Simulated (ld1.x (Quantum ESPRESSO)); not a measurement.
# Cutoff test, cobalt, PAW

cobalt, PAW, made with ld1.x (Quantum ESPRESSO) 7.5 (PBE, scalar-relativistic). Core [Ar], reference 3d7 4s0 4p0 (charge +2). Waves: 4s (bound, empty): rcut 1.95, rcutus 2.40 bohr; 4s channel at 3.2 Ry: rcut 1.95, rcutus 2.40 bohr; 4p (bound, empty): rcut 2.70, rcutus 2.90 bohr; 4p channel at -0.75 Ry: rcut 2.70, rcutus 2.90 bohr; 3d (bound): rcut 0.70, rcutus 0.75 bohr; 3d channel at 0.1 Ry: rcut 0.70, rcutus 0.75 bohr. Local part: all-electron potential smoothed inside 2.00 bohr (lloc = -1). Core correction: a·sin(br)/r model core inside 0.65 bohr. Augmentation charge: BESSEL, radius 0.60 bohr.

The pseudo-atom Hamiltonian at the reference potential is diagonalised in spherical Bessel functions j_l(qr) that vanish at 20 bohr, with q² up to the cutoff. All-electron valence levels (Ry): 4s -1.5387, 4p -1.0784, 3d -1.9892.

Problem. How do the lowest levels (Ry) of each channel move with the cutoff, and are there ghosts?

Solution.

```json
{"cutoff (Ry)": "8", "s #1": "-1.5386", "s #2": "-0.5613", "p #1": "-1.0781", "p #2": "-0.4307", "d #1": "-0.6912", "f #1": "-0.2718", "Σ f·Δε (mRy)": "9085.6"}
{"cutoff (Ry)": "15", "s #1": "-1.5387", "s #2": "-0.5620", "p #1": "-1.0784", "p #2": "-0.4308", "d #1": "-0.7516", "f #1": "-0.2720", "Σ f·Δε (mRy)": "8663.1"}
{"cutoff (Ry)": "25", "s #1": "-1.5387", "s #2": "-0.5620", "p #1": "-1.0784", "p #2": "-0.4308", "d #1": "-0.8272", "f #1": "-0.2720", "Σ f·Δε (mRy)": "8134.1"}
{"cutoff (Ry)": "35", "s #1": "-1.5387", "s #2": "-0.5620", "p #1": "-1.0784", "p #2": "-0.4308", "d #1": "-0.9076", "f #1": "-0.2720", "Σ f·Δε (mRy)": "7570.9"}
{"cutoff (Ry)": "50", "s #1": "-1.5387", "s #2": "-0.5620", "p #1": "-1.0784", "p #2": "-0.4308", "d #1": "-1.0766", "f #1": "-0.2720", "Σ f·Δε (mRy)": "6388.1"}
{"cutoff (Ry)": "70", "s #1": "-1.5387", "s #2": "-0.5620", "p #1": "-1.0784", "p #2": "-0.4308", "d #1": "-1.3635", "f #1": "-0.2720", "Σ f·Δε (mRy)": "4379.6"}
{"cutoff (Ry)": "100", "s #1": "-1.5387", "s #2": "-0.5620", "p #1": "-1.0784", "p #2": "-0.4308", "d #1": "-1.7503", "f #1": "-0.2720", "Σ f·Δε (mRy)": "1672.5"}
{"cutoff (Ry)": "140", "s #1": "-1.5387", "s #2": "-0.5620", "p #1": "-1.0784", "p #2": "-0.4308", "d #1": "-1.9576", "f #1": "-0.2720", "Σ f·Δε (mRy)": "221.0"}
{"cutoff (Ry)": "180", "s #1": "-1.5387", "s #2": "-0.5620", "p #1": "-1.0784", "p #2": "-0.4308", "d #1": "-1.9867", "f #1": "-0.2720", "Σ f·Δε (mRy)": "17.4"}
{"cutoff (Ry)": "260", "s #1": "-1.5387", "s #2": "-0.5620", "p #1": "-1.0784", "p #2": "-0.4308", "d #1": "-1.9884", "f #1": "-0.2720", "Σ f·Δε (mRy)": "5.2"}
{"cutoff (Ry)": "400", "s #1": "-1.5387", "s #2": "-0.5620", "p #1": "-1.0784", "p #2": "-0.4308", "d #1": "-1.9892", "f #1": "-0.2720", "Σ f·Δε (mRy)": "0.0"}
```

Result: no extra level below or beside the all-electron valence levels (s, p, d, f tested); 10 mRy is reached at 200 Ry and 1 mRy at over 300 Ry.

Its largest configuration-test error is -1459 meV.

Run time: the calculation behind this took 1.9 s of wall time on one thread (processor not recorded).
